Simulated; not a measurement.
**Which is lower?**

The two ends of one reaction step of CH$_{5}$ClOSi, closed shell (PBE0-D4/def2-TZVP).

A:

Si1  (-1.341, -0.692, -1.248)
Cl2  (0.565, -1.190, -2.107)
H3  (-0.447, 1.490, -0.504)
O4  (-0.578, 0.672, -0.010)
C5  (0.562, 0.405, 0.831)
H6  (-1.222, -1.664, -0.079)
H7  (1.440, 0.201, 0.219)
H8  (0.301, -0.479, 1.407)
H9  (0.722, 1.257, 1.491)
(Å)

B:

```xyz
9
angstrom
Si -0.9021 -0.3901 -0.8742
Cl 0.3033 -1.8646 -1.6520
H -0.7360 0.7841 -1.7639
O -0.4775 -0.0342 0.6542
C 0.7777 0.4927 1.0313
H -2.2881 -0.8901 -0.8256
H 1.0395 1.3720 0.4322
H 1.5651 -0.2583 0.9189
H 0.7182 0.7884 2.0791
```

Program: an electronic-structure code. Basis: def2-TZVPP. Cores are frozen in the correlated methods. B3LYP uses VWN-RPA correlation.

Task: Which structure is lower at CCSD(T), and by how much? (Judge from chemistry; the value comes from the calculation.)

Result: By the calculation: B, by 218.7 kJ/mol (electronic energy, against the other). By their contacts, A is CH₅ClOSi ([CH3][OH][SiH][Cl]) and B is CH₅ClOSi ([CH3][O][SiH2][Cl]).

All methods give the same order:

```
      method  E(B) − E(A) (kJ/mol)
       SPW92                -198.2
      PBE-D4                -199.5
     BLYP-D4                -201.1
   r2SCAN-D4                -226.1
      B97M-V                -216.3
     PBE0-D4                -213.1
    B3LYP-D4                -213.0
  r2SCAN0-D4                -229.7
    BHLYP-D4                -227.8
CAM-B3LYP-D4                -221.8
     wB97X-V                -225.2
     wB97M-V                -208.8
      B2PLYP                -222.7
    PBE-QIDH                -228.8
  RPA on PBE                -212.0
          HF                -246.4
         MP2                -231.1
        CCSD                -222.3
     CCSD(T)                -218.7
```

T1 diagnostic: at most 0.011.

Labels in which every atom is bracketed show which atoms are joined, not bond orders.

For scale, one of the runs: CCSD(T)/def2-TZVPP, 216 basis functions (an equivalent command: `dft run in.yaml --threads 4`). Time: 51 s of wall clock on 4 CPU threads; the host was shared. Peak host memory: 3.1 GiB.
